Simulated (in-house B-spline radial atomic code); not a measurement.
Ionisation energies along the 80-electron series, configuration [Xe] 4f14 5d10 6s2, as differences of self-consistent energies. Dirac energy differences include first-order Breit, QED and recoil terms. NIST's values go from ground level to ground level; the uncertainty of those that are theory runs from under 0.1 % in few-electron ions to several per cent in heavy many-electron ones. Computed with an all-electron radial atomic-structure program (B-spline basis): Dirac-Hartree-Fock, average of the configuration, finite nuclei.

```json
{"ion": "Hg", "configuration after": "[Xe] 4f14 5d10 6s1", "ionisation energy (eV)": "8.51", "IE/(q+1)² (eV)": "8.5138", "-ε less Coulomb ΔSCF (eV)": "0.37951", "Breit and QED recoil part (eV)": "-0.032941", "tabulated value (eV)": "10.4375", "tabulated kind": "measured", "computed minus tabulated (eV)": "-1.92"}
{"ion": "Tl+", "configuration after": "[Xe] 4f14 5d10 6s1", "ionisation energy (eV)": "18.37", "IE/(q+1)² (eV)": "4.5931", "-ε less Coulomb ΔSCF (eV)": "0.3409", "Breit and QED recoil part (eV)": "-0.049647", "tabulated value (eV)": "20.4283", "tabulated kind": "measured", "computed minus tabulated (eV)": "-2.06"}
{"ion": "Pb2+", "configuration after": "[Xe] 4f14 5d10 6s1", "ionisation energy (eV)": "?", "IE/(q+1)² (eV)": "?", "-ε less Coulomb ΔSCF (eV)": "?", "Breit and QED recoil part (eV)": "?", "tabulated value (eV)": "?", "tabulated kind": "measured", "computed minus tabulated (eV)": "?"}
{"ion": "Bi3+", "configuration after": "[Xe] 4f14 5d10 6s1", "ionisation energy (eV)": "?", "IE/(q+1)² (eV)": "?", "-ε less Coulomb ΔSCF (eV)": "?", "Breit and QED recoil part (eV)": "?", "tabulated value (eV)": "?", "tabulated kind": "measured", "computed minus tabulated (eV)": "?"}
{"ion": "Po4+", "configuration after": "[Xe] 4f14 5d10 6s1", "ionisation energy (eV)": "56.60", "IE/(q+1)² (eV)": "2.2642", "-ε less Coulomb ΔSCF (eV)": "0.30345", "Breit and QED recoil part (eV)": "-0.10848", "tabulated value (eV)": "57", "tabulated kind": "tabulated theory", "computed minus tabulated (eV)": "-0.40"}
{"ion": "At5+", "configuration after": "[Xe] 4f14 5d10 6s1", "ionisation energy (eV)": "71.84", "IE/(q+1)² (eV)": "1.9956", "-ε less Coulomb ΔSCF (eV)": "0.29961", "Breit and QED recoil part (eV)": "-0.1318", "tabulated value (eV)": "72", "tabulated kind": "tabulated theory", "computed minus tabulated (eV)": "-0.16"}
{"ion": "Rn6+", "configuration after": "[Xe] 4f14 5d10 6s1", "ionisation energy (eV)": "88.23", "IE/(q+1)² (eV)": "1.8005", "-ε less Coulomb ΔSCF (eV)": "0.29755", "Breit and QED recoil part (eV)": "-0.15705", "tabulated value (eV)": "88", "tabulated kind": "tabulated theory", "computed minus tabulated (eV)": "0.23"}
{"ion": "Fr7+", "configuration after": "[Xe] 4f14 5d10 6s1", "ionisation energy (eV)": "105.73", "IE/(q+1)² (eV)": "1.652", "-ε less Coulomb ΔSCF (eV)": "0.29677", "Breit and QED recoil part (eV)": "-0.18441", "tabulated value (eV)": "106", "tabulated kind": "tabulated theory", "computed minus tabulated (eV)": "-0.27"}
```

Task: Fill in the row of Pb2+.

Result: ionisation energy (eV): 29.78; IE/(q+1)² (eV): 3.3093; -ε less Coulomb ΔSCF (eV): 0.3213; Breit and QED recoil part (eV): -0.067545; tabulated value (eV): 31.9373; computed minus tabulated (eV): -2.15.

Task: Fill in the row of Bi3+.

Result: ionisation energy (eV): 42.56; IE/(q+1)² (eV): 2.6602; -ε less Coulomb ΔSCF (eV): 0.31009; Breit and QED recoil part (eV): -0.087104; tabulated value (eV): 45.37; computed minus tabulated (eV): -2.81.

Task: How far is this level of theory from the measured and semi-empirical values?

Result: Over those 4 rows the differences run from -2.81 to -1.92 eV (mean absolute value 2.2 eV). The calculation leaves out correlation and, in open shells, the multiplet splittings that an average leaves out.

Cost: 16 timed runs behind this needed 1.3 to 3 s of wall time each (median 1.8 s), on one thread (processor not recorded).
